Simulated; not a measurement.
`O=C1OC1[SiH3]`. Charge 0, multiplicity 1.

```xyz
9

O     0.6417   -2.1843   -1.4493
C     0.6393   -1.4399   -0.5326
O     1.5007   -0.8801    0.2969
C     0.0029   -0.5706    0.4323
Si   -0.4922    1.2056    0.0534
H    -0.4196   -1.0575    1.3103
H    -0.0408    2.0807    1.1628
H     0.1402    1.6080   -1.2239
H    -1.9722    1.2380   -0.0499
```

Give the diagnostics of a CCSD(T)/def2-TZVPP run (frozen core). (An estimate is asked.)

The calculation gave: T1 = 0.0162, largest single amplitude 0.023, largest double 0.025, (T) share of the correlation energy 4.3 %, 10 CCSD cycles. The RHF solution is stable towards an unrestricted one. T1 lies under the customary mark of 0.02 for closed shells.
